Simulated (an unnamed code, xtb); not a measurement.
# Two isomers of C3H8BN

We compare X, `NBC1CC1`, a singlet, with Y, `C=CB(C)N`, a singlet. Both are isolated molecules in the gas phase, relaxed with PBE-D3(BJ)/def2-SVP; the shapes shown needn't be the lowest conformers.

X (Å):

```xyz
13

C    -0.9512    0.6384   -1.0915
C    -0.3523    1.6171   -2.1049
C     0.1232    0.2002   -2.0898
B    -0.5611    0.7862    0.4100
N    -1.4519    0.5017    1.4559
H    -2.4097    0.1807    1.3056
H    -1.2050    0.5960    2.4404
H     0.5634    1.1648    0.7100
H    -1.9722    0.2932   -1.3367
H     0.3200    2.4011   -1.7215
H    -0.9981    1.9443   -2.9350
H     1.1300   -0.0120   -1.6957
H    -0.1889   -0.4661   -2.9095
```

Y (Å):

```json
{"atom": "C", "x (Å)": "-1.9711", "y (Å)": "0.3883", "z (Å)": "0.9038"}
{"atom": "C", "x (Å)": "-0.7038", "y (Å)": "0.5396", "z (Å)": "0.4615"}
{"atom": "C", "x (Å)": "-0.9188", "y (Å)": "-1.3009", "z (Å)": "-1.5940"}
{"atom": "B", "x (Å)": "-0.0851", "y (Å)": "-0.2409", "z (Å)": "-0.7565"}
{"atom": "N", "x (Å)": "1.2565", "y (Å)": "0.0299", "z (Å)": "-1.0947"}
{"atom": "H", "x (Å)": "-2.6677", "y (Å)": "-0.3171", "z (Å)": "0.4172"}
{"atom": "H", "x (Å)": "-2.3772", "y (Å)": "0.9510", "z (Å)": "1.7622"}
{"atom": "H", "x (Å)": "-0.0705", "y (Å)": "1.2688", "z (Å)": "1.0069"}
{"atom": "H", "x (Å)": "-1.8202", "y (Å)": "-0.8286", "z (Å)": "-2.0402"}
{"atom": "H", "x (Å)": "-1.2951", "y (Å)": "-2.1147", "z (Å)": "-0.9377"}
{"atom": "H", "x (Å)": "-0.3453", "y (Å)": "-1.7729", "z (Å)": "-2.4179"}
{"atom": "H", "x (Å)": "1.8361", "y (Å)": "0.7021", "z (Å)": "-0.5901"}
{"atom": "H", "x (Å)": "1.7427", "y (Å)": "-0.4260", "z (Å)": "-1.8673"}
```

Estimate which is lower in electronic energy at CCSD(T)/def2-SVP + ΔMP2/def2-TZVPP, and by roughly how much.

The CCSD(T)/def2-SVP + ΔMP2/def2-TZVPP calculation puts structure Y lower, by 15.0 kcal/mol.

How the difference moves with the method:

```json
{"level": "GFN2-xTB", "geometry": "GFN2-xTB", "E(Y) − E(X) (kcal/mol)": "+10.6", "departure from the last row (kcal/mol)": "+25.6", "job, with rough time for the two": "optimisation"}
{"level": "HF/STO-3G", "geometry": "GFN2-xTB", "E(Y) − E(X) (kcal/mol)": "−2.4", "departure from the last row (kcal/mol)": "+12.7", "job, with rough time for the two": "single point, 0.65 s"}
{"level": "r2SCAN-D4/def2-SVP", "geometry": "GFN2-xTB", "E(Y) − E(X) (kcal/mol)": "−12.3", "departure from the last row (kcal/mol)": "+2.7", "job, with rough time for the two": "single point, 4.8 s"}
{"level": "PBE-D3(BJ)/def2-SVP", "geometry": "PBE-D3(BJ)/def2-SVP", "E(Y) − E(X) (kcal/mol)": "−11.5", "departure from the last row (kcal/mol)": "+3.6", "job, with rough time for the two": "optimisation, 31 s"}
{"level": "HF/def2-SVP", "geometry": "PBE-D3(BJ)/def2-SVP", "E(Y) − E(X) (kcal/mol)": "−15.0", "departure from the last row (kcal/mol)": "+0.1", "job, with rough time for the two": "part of the CCSD(T) run"}
{"level": "MP2/def2-SVP", "geometry": "PBE-D3(BJ)/def2-SVP", "E(Y) − E(X) (kcal/mol)": "−10.5", "departure from the last row (kcal/mol)": "+4.6", "job, with rough time for the two": "part of the CCSD(T) run"}
{"level": "CCSD(T)/def2-SVP", "geometry": "PBE-D3(BJ)/def2-SVP", "E(Y) − E(X) (kcal/mol)": "−13.3", "departure from the last row (kcal/mol)": "+1.7", "job, with rough time for the two": "single point"}
{"level": "CCSD(T)/def2-SVP + ΔMP2/def2-TZVPP", "geometry": "PBE-D3(BJ)/def2-SVP", "E(Y) − E(X) (kcal/mol)": "−15.0", "departure from the last row (kcal/mol)": "", "job, with rough time for the two": "single point, 44 s"}
```

As drawn, Y has 1 C=C, 1 C–B, 1 C–H in place of 3 C–C, 1 B–H. Structure X has a 3-membered ring, Y no ring.

GFN2-xTB puts the two in the other order. The largest departure from CCSD(T)/def2-SVP + ΔMP2/def2-TZVPP is that of GFN2-xTB, 25.6 kcal/mol. The last row adds to CCSD(T) the change of the MP2 difference between the two basis sets, here −1.7 kcal/mol.

With harmonic frequencies from PBE-D3(BJ)/def2-SVP (ideal gas, rigid rotor, one conformer each, 298.15 K, 1 atm): on the last row, ΔE + ΔZPE = −15.8, ΔH = −15.2, ΔG = −16.4 kcal/mol.

The correlated steps freeze 5 core orbitals. Programs: unnamed code, xtb 6.7.1; the last row on 2 threads of Intel(R) Xeon(R) Processor @ 2.70GHz on a shared host.
